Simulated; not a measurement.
Molecular dynamics of AlBH8Si2

Input:

```yaml
crystal:
  periodic: [false, false, false]
  atoms:
    - { symbol: Al, position_ang: [-1.587765, 1.46831, -0.342049] }
    - { symbol: B, position_ang: [-0.134274, 0.126377, -0.0281] }
    - { symbol: Si, position_ang: [-0.08566, -0.963955, 1.59935] }
    - { symbol: Si, position_ang: [1.300331, -0.155917, -1.332534] }
    - { symbol: H, position_ang: [-2.822537, 1.095498, -1.114385] }
    - { symbol: H, position_ang: [-1.464581, 2.870747, 0.185967] }
    - { symbol: H, position_ang: [0.468493, -2.285046, 1.405776] }
    - { symbol: H, position_ang: [-1.371617, -1.128498, 2.238601] }
    - { symbol: H, position_ang: [0.766391, -0.283768, 2.552448] }
    - { symbol: H, position_ang: [1.547102, 0.979153, -2.192808] }
    - { symbol: H, position_ang: [0.894433, -1.247207, -2.193612] }
    - { symbol: H, position_ang: [2.566584, -0.530793, -0.744553] }
magnetization:
  spin_polarized: true
basis:
  gaussian: { orbitals: STO-3G }
hamiltonian:
  xc: pbe0
  dispersion: d4
md:
  timestep: 2.5
  n_steps: 120
  ensemble: nvt_nose_hoover
  temperature: 3000.0
  initial_velocities: maxwell_boltzmann
  seed: 246174
  nose_hoover: { tau: 300.0, chain_length: 5 }
```

Command:

```bash
$ dft run input.yaml --threads 1 --pin off --max-ram 2048MiB --backend cpu --events-out ev --progress --plain --runs-dir out
```

It starts from a relaxed structure.

Output, in part (step lines, the closing report, with atoms numbered from 0):

```
md step     0: t =     0.00 fs  T =  3000.0 K  F+E_penalty+E_count = -22876.37160221 eV  E_kin = 3.877800 eV  conserved = -22872.49380224 eV  (22 SCF iters)
[... lines left out ...]
Total energy: -22870.37097490 eV, -840.4706312335 hartree
Atom 0 at    -1.044145     2.042861    -0.495661 Å, force     0.078544    -1.300230     0.274167 eV/Å
Atom 1 at     0.748667     1.214153     0.181905 Å, force     0.004726     0.129973     0.858319 eV/Å
Atom 2 at     0.956994    -0.761415     0.425084 Å, force    -0.718364    -0.391001    -1.590133 eV/Å
Atom 3 at     1.985074     2.354160     1.130249 Å, force    -2.230402     0.947396    -2.322820 eV/Å
Atom 4 at    -1.117445     2.883961    -1.749251 Å, force     0.059686     0.044676     0.230441 eV/Å
Atom 5 at    -2.391289     1.615804     0.164975 Å, force     1.015693     0.494742    -0.323408 eV/Å
Atom 6 at     2.031469    -1.691607     0.601115 Å, force     1.355178     0.751201    -0.327639 eV/Å
Atom 7 at     0.290867    -1.379821    -0.705723 Å, force    -0.043438     0.036506    -0.001344 eV/Å
Atom 8 at     0.261394    -1.325863     1.505827 Å, force    -1.288850     0.343943     1.117855 eV/Å
Atom 9 at   -74.539479  -108.661396   -37.227317 Å, force    -0.000000     0.000000    -0.000001 eV/Å
Atom 10 at     2.537586     1.681521     2.224390 Å, force     0.686674     0.013015     1.540730 eV/Å
Atom 11 at     1.362139     3.723491     1.282258 Å, force     1.080553    -1.070223     0.543834 eV/Å
Dipole moment:     0.287269     0.494451     0.089650 e Å
```

The steps, from the saved trajectory:

```json
{"time (fs)": "0.0", "T (K)": "3000", "potential energy less start (eV)": "0.000", "conserved less start (meV/atom)": "0.00"}
{"time (fs)": "10.0", "T (K)": "1260", "potential energy less start (eV)": "2.844", "conserved less start (meV/atom)": "49.46"}
{"time (fs)": "20.0", "T (K)": "1777", "potential energy less start (eV)": "1.713", "conserved less start (meV/atom)": "10.71"}
{"time (fs)": "30.0", "T (K)": "1603", "potential energy less start (eV)": "2.180", "conserved less start (meV/atom)": "30.45"}
{"time (fs)": "40.0", "T (K)": "849", "potential energy less start (eV)": "3.357", "conserved less start (meV/atom)": "46.91"}
{"time (fs)": "50.0", "T (K)": "1736", "potential energy less start (eV)": "2.244", "conserved less start (meV/atom)": "48.97"}
{"time (fs)": "60.0", "T (K)": "1850", "potential energy less start (eV)": "2.280", "conserved less start (meV/atom)": "63.27"}
{"time (fs)": "70.0", "T (K)": "2598", "potential energy less start (eV)": "1.155", "conserved less start (meV/atom)": "48.57"}
{"time (fs)": "80.0", "T (K)": "1332", "potential energy less start (eV)": "6.274", "conserved less start (meV/atom)": "336.72"}
{"time (fs)": "90.0", "T (K)": "2410", "potential energy less start (eV)": "4.973", "conserved less start (meV/atom)": "343.23"}
{"time (fs)": "100.0", "T (K)": "33868", "potential energy less start (eV)": "7.245", "conserved less start (meV/atom)": "3913.41"}
{"time (fs)": "110.0", "T (K)": "34051", "potential energy less start (eV)": "6.396", "conserved less start (meV/atom)": "3906.32"}
{"time (fs)": "120.0", "T (K)": "33295", "potential energy less start (eV)": "5.890", "conserved less start (meV/atom)": "3909.60"}
{"time (fs)": "130.0", "T (K)": "30450", "potential energy less start (eV)": "7.256", "conserved less start (meV/atom)": "3913.43"}
{"time (fs)": "140.0", "T (K)": "28965", "potential energy less start (eV)": "6.134", "conserved less start (meV/atom)": "3902.38"}
{"time (fs)": "150.0", "T (K)": "26205", "potential energy less start (eV)": "6.574", "conserved less start (meV/atom)": "3907.61"}
{"time (fs)": "160.0", "T (K)": "23485", "potential energy less start (eV)": "7.067", "conserved less start (meV/atom)": "3907.48"}
{"time (fs)": "170.0", "T (K)": "21973", "potential energy less start (eV)": "6.329", "conserved less start (meV/atom)": "3909.35"}
{"time (fs)": "180.0", "T (K)": "20178", "potential energy less start (eV)": "6.240", "conserved less start (meV/atom)": "3902.12"}
{"time (fs)": "190.0", "T (K)": "18880", "potential energy less start (eV)": "6.095", "conserved less start (meV/atom)": "3907.95"}
{"time (fs)": "200.0", "T (K)": "17585", "potential energy less start (eV)": "6.094", "conserved less start (meV/atom)": "3903.51"}
{"time (fs)": "210.0", "T (K)": "16152", "potential energy less start (eV)": "6.585", "conserved less start (meV/atom)": "3906.21"}
{"time (fs)": "220.0", "T (K)": "15582", "potential energy less start (eV)": "6.057", "conserved less start (meV/atom)": "3904.09"}
{"time (fs)": "230.0", "T (K)": "14352", "potential energy less start (eV)": "6.545", "conserved less start (meV/atom)": "3906.41"}
{"time (fs)": "240.0", "T (K)": "13992", "potential energy less start (eV)": "5.934", "conserved less start (meV/atom)": "3905.69"}
{"time (fs)": "250.0", "T (K)": "13412", "potential energy less start (eV)": "5.585", "conserved less start (meV/atom)": "3897.99"}
{"time (fs)": "260.0", "T (K)": "12207", "potential energy less start (eV)": "6.356", "conserved less start (meV/atom)": "3908.45"}
{"time (fs)": "270.0", "T (K)": "11812", "potential energy less start (eV)": "5.925", "conserved less start (meV/atom)": "3902.45"}
{"time (fs)": "280.0", "T (K)": "11178", "potential energy less start (eV)": "5.954", "conserved less start (meV/atom)": "3902.36"}
{"time (fs)": "290.0", "T (K)": "10643", "potential energy less start (eV)": "5.934", "conserved less start (meV/atom)": "3903.02"}
{"time (fs)": "300.0", "T (K)": "10074", "potential energy less start (eV)": "6.001", "conserved less start (meV/atom)": "3903.84"}
```

All steps were run. The conserved energy changed by up to 3900 meV per atom, so the integration failed: the time step of 2.5 fs is too long for the fastest motions that this run met, and the later frames carry no physical meaning.

Parted: Si4–H10 1.45 → 140.18 Å. It ends as AlBH7Si2 + H. Pairs count as bonded within 1.25 times the sum of covalent radii (0.12 Å more for H–H).

Last frame:

```xyz
12
Properties=species:S:1:pos:R:3
Al -1.044 2.043 -0.496
B 0.749 1.214 0.182
Si 0.957 -0.761 0.425
Si 1.985 2.354 1.130
H -1.117 2.884 -1.749
H -2.391 1.616 0.165
H 2.031 -1.692 0.601
H 0.291 -1.380 -0.706
H 0.261 -1.326 1.506
H -74.540 -108.661 -37.227
H 2.538 1.681 2.224
H 1.362 3.724 1.282
```

The run took 7.3 min on 1 thread of Intel(R) Xeon(R) Platinum 8488C (Sapphire Rapids), with other jobs on the host, peak memory 0.22 GiB.
